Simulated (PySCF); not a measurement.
Al(H)(NHMe)2 (C₂H₉AlN₂), SMILES C[NH][AlH][NH]C. Atoms are numbered in the order given.

```xyz
14

Al     0.8074     0.0399     0.0000
H      2.3188     0.5023     0.0000
N     -0.5009     1.2562     0.0000
C     -0.3654     2.7033     0.0000
H     -1.4788     0.9710     0.0000
H     -0.8213     3.1752     0.8918
H     -0.8213     3.1752    -0.8918
H      0.7015     2.9791     0.0000
N      0.4213    -1.7046     0.0000
C     -0.8597    -2.3880     0.0000
H      1.1990    -2.3636     0.0000
H     -1.0027    -3.0285     0.8917
H     -1.0027    -3.0285    -0.8917
H     -1.6810    -1.6536     0.0000
```
Charge 0, spin multiplicity 1.

Geometry: TPSSh-D3(BJ)/def2-SVP. The structure was generated by enumeration; whether it is a known compound was not checked. One conformer was computed; it need not be the lowest.

Level of theory: PBE/def2-TZVP (PySCF).

Atomic charges (e):

```tsv
atom	meta-Löwdin	IAO
Al1	0.65	0.85
H2	-0.14	-0.20
N3	-0.56	-0.68
C4	-0.23	-0.30
H5	0.22	0.25
H6	0.10	0.13
H7	0.10	0.13
H8	0.12	0.14
N9	-0.56	-0.68
C10	-0.23	-0.30
H11	0.23	0.26
H12	0.10	0.13
H13	0.10	0.13
H14	0.11	0.13
```
